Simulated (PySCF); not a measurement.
Calculation: PBE-D3(BJ)/def2-TZVP // B3LYP-D3(BJ)/def2-TZVP (PySCF 2.14.0).

```python
import json, numpy as np
from pyscf import gto, dft
from fastk import lowrank_exchange
atoms = """
O      0.773774    -0.585887    -0.427987
C      0.024781     0.337162     0.275329
O     -1.304706     0.198434     0.039927
H      1.673412    -0.583989    -0.082496
H      0.338799     1.379297     0.216318
H     -1.506061    -0.745020    -0.021091
"""
def scf(charge, spin, dm0=None):
    mol = gto.M(atom=atoms, basis='def2-tzvp', ecp={}, charge=charge, spin=spin, verbose=4, max_memory=5040)
    mf = dft.KS(mol, xc='pbe').density_fit(auxbasis="def2-universal-jkfit")
    mf.disp = 'd3bj'
    mf.grids.level = 3
    mf.conv_tol = 1e-8
    mf.max_cycle = 60
    mf.kernel(dm0)
    if not mf.converged:
        mf = mf.newton().run(mf.mo_coeff, mf.mo_occ).undo_soscf()
    return mf
mf = scf(0, 1)
lowrank_exchange(mf)  # same exchange matrices as the stock routine, built faster for response steps
mo, _, stable, _ = mf.stability(return_status=True)
if not stable:
    mf.kernel(mf.make_rdm1(mo, mf.mo_occ))
e, occ = np.ravel(mf.mo_energy), np.ravel(mf.mo_occ)
ev = 27.211386245988
occupied, empty = np.sort(e[occ > 0]) * ev, np.sort(e[occ == 0]) * ev
print("highest occupied levels (eV):", np.round(occupied[-6:], 3))
print("lowest empty levels (eV):", np.round(empty[:6], 3))
res = dict(converged=bool(mf.converged), energy=mf.e_tot, dispersion=float(mf.get_dispersion()) if mf.do_disp() else 0.0, nlc=bool(mf.do_nlc()), nao=mf.mol.nao, cycles=mf.cycles,
           occupied=occupied[-8:].tolist(), empty=empty[:8].tolist(), dipole=mf.dip_moment().tolist(), s2=float(mf.spin_square()[0]),
           mulliken=mf.mulliken_pop(verbose=3)[1].tolist(), meta_lowdin=mf.mulliken_meta(verbose=3)[1].tolist())
res["spin_pop"] = mf.mulliken_spin_pop(verbose=3)[1].tolist()
json.dump(res, open("result.json", "w"))
```

Output (fastk is a local helper that only speeds up exchange builds; the second block of atomic charges is the meta-Löwdin one):

```
nuclear repulsion = 74.8918180466075
number of shells = 45
number of NR pGTOs = 162
number of NR cGTOs = 111
basis = def2-tzvp
ecp = {}

******** <class 'pyscf.df.df_jk.DFUKS'> ********
method = DFUKS
initial guess = minao
damping factor = 0
level_shift factor = 0
DIIS = <class 'pyscf.scf.diis.CDIIS'>
diis_start_cycle = 1
diis_space = 8
diis_damp = 0
SCF conv_tol = 1e-08
SCF conv_tol_grad = None
SCF max_cycles = 60
direct_scf = False
number electrons alpha = 13  beta = 12
XC library pyscf.dft.libxc version 7.1.2
    S. Lehtola, C. Steigemann, M. J. T. Oliveira, and M. A. L. Marques,  SoftwareX 7, 1–5 (2018)
XC functionals = pbe
    J. P. Perdew, K. Burke, and M. Ernzerhof,  Phys. Rev. Lett. 77, 3865 (1996)
    J. P. Perdew, K. Burke, and M. Ernzerhof,  Phys. Rev. Lett. 78, 1396 (1997)
    J. P. Perdew, K. Burke, and M. Ernzerhof,  Phys. Rev. Lett. 77, 3865 (1996)
    J. P. Perdew, K. Burke, and M. Ernzerhof,  Phys. Rev. Lett. 78, 1396 (1997)
radial grids:
    Treutler-Ahlrichs [JCP 102, 346 (1995); DOI:10.1063/1.469408] (M4) radial grids

becke partition: Becke, JCP 88, 2547 (1988); DOI:10.1063/1.454033
grids dens level: 3
symmetrized grids: False
small_rho_cutoff = 0
tot grids = 71712
Calc dispersion correction with DFTD3.
Parameters: xc=pbe, version=d3bj, atm=False
init E= -190.456649570106
  alpha nocc = 13  HOMO = -0.158123926942526  LUMO = -0.00732850614752653
  beta  nocc = 12  HOMO = -0.389988977032107  LUMO = -0.15812392694253

WARN: HOMO -0.158123926942526 >= LUMO -0.15812392694253

cycle= 1 E= -190.032723925755  delta_E= 0.424  |g|= 0.63  |ddm|= 1.33
  alpha nocc = 13  HOMO = -0.0439092999564714  LUMO = 0.0380329655319436
  beta  nocc = 12  HOMO = -0.124999059983715  LUMO = 0.00148389784016345
  HOMO = -0.0439092999565  LUMO = 0.00148389784016  gap/eV = 1.23521
cycle= 2 E= -189.594114523375  delta_E= 0.439  |g|= 1.25  |ddm|= 1.54
  alpha nocc = 13  HOMO = -0.111367330021011  LUMO = 0.00904491573369857
  beta  nocc = 12  HOMO = -0.278558249790983  LUMO = -0.049308552930114
  HOMO = -0.111367330021  LUMO = -0.0493085529301  gap/eV = 1.68871
cycle= 3 E= -190.164028986865  delta_E= -0.57  |g|= 0.0969  |ddm|= 1.18
  alpha nocc = 13  HOMO = -0.133922422455296  LUMO = 0.00778930876576112
  beta  nocc = 12  HOMO = -0.281643706281528  LUMO = -0.0677096559026502
  HOMO = -0.133922422455  LUMO = -0.0677096559027  gap/eV = 1.80174
cycle= 4 E= -190.167261761202  delta_E= -0.00323  |g|= 0.0502  |ddm|= 0.109
  alpha nocc = 13  HOMO = -0.125331665305097  LUMO = 0.0104070842004424
  beta  nocc = 12  HOMO = -0.273914217093047  LUMO = -0.0577547141938055
  HOMO = -0.125331665305  LUMO = -0.0577547141938  gap/eV = 1.83886
cycle= 5 E= -190.168280326568  delta_E= -0.00102  |g|= 0.017  |ddm|= 0.0553
  alpha nocc = 13  HOMO = -0.124839092804248  LUMO = 0.00981920225128481
  beta  nocc = 12  HOMO = -0.274655243189184  LUMO = -0.0567548681065624
  HOMO = -0.124839092804  LUMO = -0.0567548681066  gap/eV = 1.85267
cycle= 6 E= -190.168359841812  delta_E= -7.95e-05  |g|= 0.00864  |ddm|= 0.0142
  alpha nocc = 13  HOMO = -0.125541627045269  LUMO = 0.00984967169805744
  beta  nocc = 12  HOMO = -0.274893798083127  LUMO = -0.0571978962297237
  HOMO = -0.125541627045  LUMO = -0.0571978962297  gap/eV = 1.85973
cycle= 7 E= -190.168387525237  delta_E= -2.77e-05  |g|= 0.000833  |ddm|= 0.00698
  alpha nocc = 13  HOMO = -0.125543064785088  LUMO = 0.00980598364586696
  beta  nocc = 12  HOMO = -0.274895049028814  LUMO = -0.0570459815735767
  HOMO = -0.125543064785  LUMO = -0.0570459815736  gap/eV = 1.86390
cycle= 8 E= -190.168387836629  delta_E= -3.11e-07  |g|= 0.000241  |ddm|= 0.00083
  alpha nocc = 13  HOMO = -0.125581292203595  LUMO = 0.00982159990994131
  beta  nocc = 12  HOMO = -0.274896363220741  LUMO = -0.0570345448027361
  HOMO = -0.125581292204  LUMO = -0.0570345448027  gap/eV = 1.86525
cycle= 9 E= -190.168387864598  delta_E= -2.8e-08  |g|= 5.58e-05  |ddm|= 0.00031
  alpha nocc = 13  HOMO = -0.125581387012367  LUMO = 0.00982034588722848
  beta  nocc = 12  HOMO = -0.274891903452279  LUMO = -0.0570255331242713
  HOMO = -0.125581387012  LUMO = -0.0570255331243  gap/eV = 1.86550
cycle= 10 E= -190.168387866331  delta_E= -1.73e-09  |g|= 1.24e-05  |ddm|= 6.87e-05
  alpha nocc = 13  HOMO = -0.125581407357632  LUMO = 0.00982218904598548
  beta  nocc = 12  HOMO = -0.27489044338347  LUMO = -0.0570252392950117
  HOMO = -0.125581407358  LUMO = -0.057025239295  gap/eV = 1.86551
Extra cycle  E= -190.168387866284  delta_E= 4.67e-11  |g|= 1.91e-05  |ddm|= 2.51e-05
converged SCF energy = -190.168387866284  <S^2> = 0.75194964  2S+1 = 2.0019487
uhf_internal: lowest eigs of H = [0.75460777 0.7711169  0.79194149]
<class 'pyscf.df.df_jk.DFUKS'> wavefunction is stable in the internal stability analysis
highest occupied levels (eV): [-9.079 -8.755 -8.447 -7.8   -7.48  -3.417]
lowest empty levels (eV): [-1.552  0.183  0.267  0.668  0.736  2.023]
Calc dispersion correction with DFTD3.
Parameters: xc=pbe, version=d3bj, atm=False
Dipole moment(X, Y, Z, Debye):  1.30128, -0.71898,  0.20372
 ** Mulliken atomic charges   ( Nelec_alpha | Nelec_beta ) **
charge of  0O =     -0.37156  (     4.23092      4.14064 )
charge of  1C =     -0.00688  (     3.40384      2.60303 )
charge of  2O =     -0.34970  (     4.22910      4.12060 )
charge of  3H =      0.31426  (     0.34162      0.34412 )
charge of  4H =      0.10417  (     0.45061      0.44522 )
charge of  5H =      0.30971  (     0.34391      0.34639 )
 ** Mulliken pop alpha/beta on meta-lowdin orthogonal AOs **
 ** Mulliken atomic charges   ( Nelec_alpha | Nelec_beta ) **
charge of  0O =     -0.47361  (     4.29404      4.17957 )
charge of  1C =      0.10197  (     3.32839      2.56965 )
charge of  2O =     -0.43601  (     4.28023      4.15578 )
charge of  3H =      0.35099  (     0.32377      0.32524 )
charge of  4H =      0.10941  (     0.44815      0.44244 )
charge of  5H =      0.34726  (     0.32542      0.32732 )
 ** Mulliken Spin Density (per atom)  **
spin density of  0 O =      0.09029
spin density of  1 C =      0.80081
spin density of  2 O =      0.10850
spin density of  3 H =     -0.00250
spin density of  4 H =      0.00539
spin density of  5 H =     -0.00248
```

Cost: roughly 2.4 core-minutes.
